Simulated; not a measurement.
Molecular dynamics of ClFH₂OSi

input.yaml

```yaml
crystal:
  periodic: [false, false, false]
  atoms:
    - { symbol: Si, position_ang: [-0.091526, -0.042019, 0.064852] }
    - { symbol: H, position_ang: [0.138011, -0.119765, 1.513454] }
    - { symbol: F, position_ang: [1.32143, 0.150719, -0.694114] }
    - { symbol: O, position_ang: [-1.085808, 1.225779, -0.224896] }
    - { symbol: H, position_ang: [-1.438723, 1.350532, -1.114321] }
    - { symbol: Cl, position_ang: [-0.887585, -1.792347, -0.664975] }
basis:
  gaussian: { orbitals: def2-SVP }
hamiltonian:
  xc: r2scan
  dispersion: d4
md:
  timestep: 0.5
  n_steps: 150
  ensemble: nvt_nose_hoover
  temperature: 500.0
  initial_velocities: maxwell_boltzmann
  seed: 12618
  nose_hoover: { tau: 300.0, chain_length: 3 }
```

Launched with:

```bash
$ dft run input.yaml --threads 1 --pin off --max-ram 2048MiB --backend cpu --events-out ev --progress --plain --runs-dir out
```

It starts from a relaxed structure.

Output, in part (one step line in 6, the closing report, with atoms numbered from 0):

```
md step     0: t =     0.00 fs  T =   500.0 K  F+E_penalty+E_count = -25187.26492535 eV  E_kin = 0.258520 eV  conserved = -25187.00640535 eV  (25 SCF iters)
md step     6: t =     3.00 fs  T =   236.7 K  F+E_penalty+E_count = -25187.12689667 eV  E_kin = 0.122386 eV  conserved = -25187.00451291 eV  (29 SCF iters)
md step    12: t =     6.00 fs  T =   328.8 K  F+E_penalty+E_count = -25187.17557636 eV  E_kin = 0.169986 eV  conserved = -25187.00560730 eV  (30 SCF iters)
md step    18: t =     9.00 fs  T =   161.9 K  F+E_penalty+E_count = -25187.08885882 eV  E_kin = 0.083706 eV  conserved = -25187.00519453 eV  (29 SCF iters)
md step    24: t =    12.00 fs  T =   192.8 K  F+E_penalty+E_count = -25187.10485646 eV  E_kin = 0.099671 eV  conserved = -25187.00524575 eV  (29 SCF iters)
md step    30: t =    15.00 fs  T =   310.6 K  F+E_penalty+E_count = -25187.16605618 eV  E_kin = 0.160610 eV  conserved = -25187.00557235 eV  (30 SCF iters)
md step    36: t =    18.00 fs  T =   194.8 K  F+E_penalty+E_count = -25187.10534159 eV  E_kin = 0.100717 eV  conserved = -25187.00481311 eV  (29 SCF iters)
md step    42: t =    21.00 fs  T =   359.0 K  F+E_penalty+E_count = -25187.19157250 eV  E_kin = 0.185616 eV  conserved = -25187.00623830 eV  (29 SCF iters)
md step    48: t =    24.00 fs  T =    74.7 K  F+E_penalty+E_count = -25187.04273867 eV  E_kin = 0.038644 eV  conserved = -25187.00445236 eV  (29 SCF iters)
md step    54: t =    27.00 fs  T =   186.3 K  F+E_penalty+E_count = -25187.10109227 eV  E_kin = 0.096322 eV  conserved = -25187.00517991 eV  (27 SCF iters)
md step    60: t =    30.00 fs  T =   235.0 K  F+E_penalty+E_count = -25187.12686282 eV  E_kin = 0.121497 eV  conserved = -25187.00590118 eV  (30 SCF iters)
md step    66: t =    33.00 fs  T =   202.6 K  F+E_penalty+E_count = -25187.10909899 eV  E_kin = 0.104749 eV  conserved = -25187.00496758 eV  (29 SCF iters)
md step    72: t =    36.00 fs  T =   340.6 K  F+E_penalty+E_count = -25187.18053507 eV  E_kin = 0.176092 eV  conserved = -25187.00527532 eV  (29 SCF iters)
md step    78: t =    39.00 fs  T =   199.5 K  F+E_penalty+E_count = -25187.10713411 eV  E_kin = 0.103175 eV  conserved = -25187.00496189 eV  (29 SCF iters)
md step    84: t =    42.00 fs  T =   357.6 K  F+E_penalty+E_count = -25187.18944786 eV  E_kin = 0.184900 eV  conserved = -25187.00572608 eV  (29 SCF iters)
md step    90: t =    45.00 fs  T =   201.7 K  F+E_penalty+E_count = -25187.10739364 eV  E_kin = 0.104268 eV  conserved = -25187.00455821 eV  (29 SCF iters)
md step    96: t =    48.00 fs  T =   302.3 K  F+E_penalty+E_count = -25187.16028582 eV  E_kin = 0.156307 eV  conserved = -25187.00558464 eV  (29 SCF iters)
md step   102: t =    51.00 fs  T =   316.0 K  F+E_penalty+E_count = -25187.16706293 eV  E_kin = 0.163378 eV  conserved = -25187.00558275 eV  (30 SCF iters)
md step   108: t =    54.00 fs  T =   182.6 K  F+E_penalty+E_count = -25187.09687113 eV  E_kin = 0.094406 eV  conserved = -25187.00455547 eV  (30 SCF iters)
md step   114: t =    57.00 fs  T =   363.1 K  F+E_penalty+E_count = -25187.19102266 eV  E_kin = 0.187754 eV  conserved = -25187.00564752 eV  (30 SCF iters)
md step   120: t =    60.00 fs  T =   199.8 K  F+E_penalty+E_count = -25187.10558355 eV  E_kin = 0.103328 eV  conserved = -25187.00492466 eV  (30 SCF iters)
md step   126: t =    63.00 fs  T =   333.7 K  F+E_penalty+E_count = -25187.17555211 eV  E_kin = 0.172526 eV  conserved = -25187.00593771 eV  (30 SCF iters)
md step   132: t =    66.00 fs  T =   155.0 K  F+E_penalty+E_count = -25187.08154088 eV  E_kin = 0.080137 eV  conserved = -25187.00463580 eV  (30 SCF iters)
md step   138: t =    69.00 fs  T =   173.1 K  F+E_penalty+E_count = -25187.09138902 eV  E_kin = 0.089504 eV  conserved = -25187.00526462 eV  (30 SCF iters)
md step   144: t =    72.00 fs  T =   310.6 K  F+E_penalty+E_count = -25187.16308861 eV  E_kin = 0.160592 eV  conserved = -25187.00618664 eV  (30 SCF iters)
md step   150: t =    75.00 fs  T =    95.5 K  F+E_penalty+E_count = -25187.04955276 eV  E_kin = 0.049401 eV  conserved = -25187.00408551 eV  (27 SCF iters)
Total energy: -25187.04955994 eV, -925.6069989324 hartree
Atom 0 at    -0.069344    -0.021677     0.037978 Å, force    -1.596926     0.319488    -2.205849 eV/Å
Atom 1 at     0.065747    -0.010828     1.403108 Å, force     0.475736    -0.205562     2.373866 eV/Å
Atom 2 at     1.365957     0.124272    -0.678009 Å, force    -0.069110     0.151984    -0.142291 eV/Å
Atom 3 at    -1.148882     1.230578    -0.196069 Å, force     0.218810    -0.184513    -1.385795 eV/Å
Atom 4 at    -1.543850     1.456092    -1.081807 Å, force     0.685154    -0.485609     1.247952 eV/Å
Atom 5 at    -0.895511    -1.802554    -0.663112 Å, force     0.286337     0.404212     0.112117 eV/Å
Dipole moment:    -0.147674     0.212092    -0.097182 e Å
```

The run went to its last step. The conserved energy stayed within 0.39 meV per atom of its start (net change 0.39 meV per atom), so the integration is sound. The mean temperature of the second half is 50 % below the set value. A run of 0.075 ps of so small a system gives no equilibrium averages.

The same pairs are bonded in the first frame and the last. Pairs count as bonded within 1.25 times the sum of covalent radii (0.12 Å more for H–H).

Last frame:

```xyz
6
Properties=species:S:1:pos:R:3
Si -0.069 -0.022 0.038
H 0.066 -0.011 1.403
F 1.366 0.124 -0.678
O -1.149 1.231 -0.196
H -1.544 1.456 -1.082
Cl -0.895 -1.803 -0.663
```

Run time: 5.2 min on 1 thread of AMD EPYC 9R14 (Zen 4) (shared host), peak memory 0.14 GiB.
